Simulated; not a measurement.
Someone proposes this structure and relaxes it. Ga(Me)2 (intended: SMILES [CH3][Ga][CH3]), every atom displaced at random, sigma 0.10 A.

```xyz
9

Ga     0.6830     0.0355     0.9013
C      1.4642     0.2173    -1.2463
H      2.0538    -0.5842    -1.4135
H      1.9300     1.1823    -1.3988
H      0.5463     0.0569    -1.7303
C     -1.3489    -0.2573     1.2616
H     -1.8890    -1.1035     0.6541
H     -1.9107     0.6474     0.7839
H     -1.5286    -0.1944     2.1880
```
Charge 0, spin multiplicity 2.

The numbers are results of PBE/def2-TZVP, unrestricted as run, not measurements.

After 44 energy evaluations the energy has fallen by 29.0 kcal/mol and the intended bonds are there. The end point is a minimum.

Final geometry:
```xyz
9

Ga     0.6685    -0.3950     0.7281
C      1.3174     0.0845    -1.1224
H      2.3862    -0.1111    -1.2645
H      1.1174     1.1536    -1.2974
H      0.7402    -0.4978    -1.8581
C     -1.2820    -0.1055     1.1609
H     -1.8884    -0.6977     0.4573
H     -1.5206     0.9592     1.0085
H     -1.5387    -0.3902     2.1876
```

At the end point <S²> = 0.75. Bonds are judged by distance (1.2 times the sum of covalent radii, 1.32 for bridging hydrogen, 1.5 where pieces are held stiffly; atoms across a flat four-ring of two O, N, S or halogen bridges, and doubly bridged s-block atoms, are not joined).
